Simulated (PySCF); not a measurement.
## Circular dichroism: `[C@@H](F)([SiH3])[C@@H]1CC[SiH2]1`, C4H11FSi2

Geometry:
```
atom   x (Å)   y (Å)   z (Å)
  F1   1.485  -1.082  -1.669
  C2   1.118  -0.046  -0.795
 Si3   2.684   0.397   0.221
  C4  -0.069  -0.491   0.031
  C5  -1.349  -0.816  -0.775
  C6  -2.397  -0.073   0.078
 Si7  -1.020   0.819   1.056
  H8   0.823   0.776  -1.460
  H9   3.046  -0.764   1.031
 H10   2.347   1.544   1.066
 H11   3.754   0.720  -0.720
 H12   0.234  -1.357   0.624
 H13  -1.289  -0.393  -1.777
 H14  -1.540  -1.884  -0.875
 H15  -2.993  -0.759   0.677
 H16  -3.090   0.529  -0.505
 H17  -0.985   0.677   2.511
 H18  -0.769   2.207   0.662
```

Level of theory: PySCF 2.14.0, TDDFT CAM-B3LYP/def2-SVPD circular dichroism and optical rotation, one conformer, gas phase. Geometry: GFN2-xTB.

The molecule is flexible and this is one conformer; a measurement averages over conformers.

**Question.** What are the CIP labels of the stereocentres?

**Answer.** C2 R, C4 S.

**Question.** List the lowest 12 singlet excitations with oscillator and rotatory strengths.

**Answer.** Rotatory strengths R in 10⁻⁴⁰ esu² cm², velocity form and length form (origin at the centre of mass); f in length form.
| state | E (eV) | λ (nm) | f | R (velocity) | R (length) | main |
| --- | --- | --- | --- | --- | --- | --- |
| 1 | 6.97 | 178 | 0.036 | -9.5 | -7.1 | HOMO→LUMO 0.68, HOMO−1→LUMO 0.17 |
| 2 | 7.23 | 172 | 0.040 | -13.1 | -12.7 | HOMO−1→LUMO 0.69, HOMO→LUMO 0.22 |
| 3 | 7.44 | 167 | 0.002 | -2.2 | -2.8 | HOMO→LUMO+1 0.70, HOMO→LUMO+2 0.13 |
| 4 | 7.73 | 160 | 0.018 | +38.6 | +37.1 | HOMO−2→LUMO 0.31, HOMO−1→LUMO+1 0.26 |
| 5 | 7.77 | 160 | 0.016 | +14.4 | +13.9 | HOMO−1→LUMO+1 0.46, HOMO→LUMO+4 0.11 |
| 6 | 7.83 | 158 | 0.001 | -2.6 | -2.6 | HOMO→LUMO+3 0.35, HOMO→LUMO+2 0.19 |
| 7 | 8.07 | 154 | 0.018 | +32.2 | +31.1 | HOMO−3→LUMO 0.30, HOMO→LUMO+6 0.25 |
| 8 | 8.12 | 153 | 0.011 | -8.3 | -6.2 | HOMO→LUMO+5 0.47, HOMO−2→LUMO+1 0.16 |
| 9 | 8.20 | 151 | 0.001 | +10.3 | +7.5 | HOMO−3→LUMO 0.30, HOMO→LUMO+6 0.18 |
| 10 | 8.29 | 150 | 0.118 | +19.6 | +20.2 | HOMO−1→LUMO+3 0.25, HOMO−1→LUMO+2 0.18 |
| 11 | 8.37 | 148 | 0.060 | +19.4 | +19.9 | HOMO−1→LUMO+3 0.15, HOMO→LUMO+2 0.14 |
| 12 | 8.43 | 147 | 0.013 | +1.0 | +0.2 | HOMO−1→LUMO+6 0.51, HOMO−1→LUMO+8 0.12 |

Among the states computed, the strongest CD band (largest |R|) is state 4. The largest dissymmetry factor in size, g = 4R/(D+G), with D and G the electric and magnetic dipole strengths, is +0.12 for state 9 (velocity form, f = 0.001), among bands with |R| over 0.5. The mirror image has the same energies and oscillator strengths and all R with the opposite sign.

The PySCF run behind this (18 atoms in its input) took 2.1 min on one thread of Arm Neoverse V2, with a peak memory of 1.2 GiB. The host was shared with other jobs, which can slow a run.
